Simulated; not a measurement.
**A rate constant, worked out**

An elementary step of SnH$_{3}$Cl, closed shell (SnH₃Cl ([Cl][SnH3]) → SnH₂ + HCl (still joined by a long Sn–Cl bond); Sn–Cl, Sn–H broken or loosened, Cl–H formed or tightened). The start structure is the reactant molecule, and the electronic barrier above it is 2.174 eV by CCSD(T) at an estimated basis limit (MP2 extrapolated from triple and quadruple zeta, plus CCSD(T) − MP2 in triple zeta). Computed with an electronic-structure code (basis: def2-TZVPP and def2-QZVPP); correlated methods freeze the cores. Filled d shells of the heavier atoms are correlated. Core potentials replace the inner electrons of the atoms past krypton. The def2 sets are not built for correlating such inner shells, so the correlated values are less sure here. Extrapolation: Hartree–Fock as exp(−7.88 √X), correlation as X^−2.97. Harmonic wavenumbers at PBE0-D4/def2-TZVP, in cm⁻¹:

Start: 371, 488, 488, 702, 705, 706, 1970, 1978, 1978.

Saddle: 986i, 237, 387, 536, 584, 775, 1534, 1872, 1886.

(1) Work out the transition-state-theory rate constant at 300 K from these numbers alone (harmonic vibrations; rotation, path degeneracy and anharmonicity left out), and the Wigner tunnelling factor. Use 1 cm⁻¹ = 1.2398 × 10⁻⁴ eV and k_B = 8.617 × 10⁻⁵ eV/K.

No T1 diagnostic of these runs exceeds 0.016. The restricted Hartree–Fock reference is unstable towards an unrestricted one at one or more of these structures.

Answers

(1) Zero-point energies, half the sums: start 9386/2 cm⁻¹ = 0.5819 eV; saddle, real modes only, 7811/2 cm⁻¹ = 0.4842 eV.
Barrier with zero-point energy: 2.174 + 0.4842 − 0.5819 = 2.0763 eV.
k_BT = 0.02585 eV, so the barrier is 80.31 k_BT.
Vibrational partition functions from the zero-point level, ln q = −Σ ln(1 − exp(−hν/k_BT)): start 0.492, saddle 0.725.
k = (k_BT/h) exp(ln q‡ − ln q) exp(−E0/k_BT), with log₁₀(k_BT/h in s⁻¹) = 12.80: log₁₀ k = 12.80 + (0.233 − 80.31)/2.3026 = -21.98, so k ≈ 1 × 10^(-22) s⁻¹.
Wigner factor: 1 + (hν‡/k_BT)²/24 = 1 + (4.73)²/24 = 1.93, too large for this simple formula to be trusted. A change of 1 kcal/mol (0.043 eV) in the barrier would change k by a factor of 5.4 at this temperature.

Losses and insertions of silylenes and their heavier kin drive the gas-phase chemistry of silicon and germanium vapour deposition.

Labels in which every atom is bracketed show which atoms are joined, not bond orders.

For scale, one of the runs: CCSD(T)/def2-TZVPP, 134 basis functions, launched by `dft run in.yaml --threads 2 --pin off --events-out ev --progress --plain --max-ram 4352MiB`. The run took 16 s on 2 CPU threads of an Arm Neoverse V1 (shared host), with 0.75 GiB of host memory at its peak.
